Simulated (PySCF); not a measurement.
Compound: (HBe-mu-Me)2, C2H8Be2.
Bonds: Be1–C3, Be1–C6, C3–Be4, Be4–C6. Hydrogens: H2 on Be1; H7, H8, H9 on C3; H5 on Be4; H10, H11, H12 on C6.

The closed-shell ground state was solved at several levels (PySCF, density fitting, gas phase, non-relativistic). Isolated species at its PBE0-D3(BJ)/def2-SVP geometry, gas phase.

```json
{"level": "B3LYP/pcJ-1", "basis functions": "156", "total energy (Eh)": "-110.5314", "HOMO (eV)": "-7.84", "LUMO (eV)": "-0.36", "gap (eV)": "7.48", "dipole (D)": "2.11"}
{"level": "B3LYP/def2-SVPD", "basis functions": "128", "total energy (Eh)": "-110.4517", "HOMO (eV)": "-7.81", "LUMO (eV)": "-1.05", "gap (eV)": "6.76", "dipole (D)": "2.11"}
{"level": "PBE0/pcSseg-1", "basis functions": "98", "total energy (Eh)": "-110.3221", "HOMO (eV)": "-8.03", "LUMO (eV)": "-0.80", "gap (eV)": "7.23", "dipole (D)": "2.15"}
```

(1) What might wB97X-D/pcSseg-1 (98 basis functions) give for the same quantities?

(2) Over all these levels, which gives the widest orbital gap and which the narrowest?

(3) How far do the dipole and the HOMO energy spread over the levels?

Results:

(1) Total energy -110.4572 Eh, HOMO -10.00 eV, LUMO 1.04 eV, gap 11.04 eV, dipole 2.15 D.

(2) wB97X-D/pcSseg-1 (range-separated hybrid) has the widest, 11.04 eV, and B3LYP/def2-SVPD (global hybrid, 20 % exact exchange) the narrowest, 6.76 eV. Functional and basis both differ between the two, so the spread mixes both effects.

(3) The dipole runs from 2.11 to 2.15 D (mean 2.13 D) and the HOMO from -10.00 to -7.81 eV.

wB97X-D is run here without its empirical dispersion term; that term would change no orbital, density or response property at a fixed geometry.

Wall-clock times with 12 atoms in the input: PBE0/pcSseg-1 NMR shielding, 5.3 s; wB97X-D/pcSseg-1 NMR shielding, 5.6 s; B3LYP/pcJ-1 indirect spin-spin coupling, 6.7 s; TDDFT B3LYP/def2-SVPD, 7.4 s. They ran on one thread (processor not recorded). The times give a sense of scale, and aren't a controlled comparison.
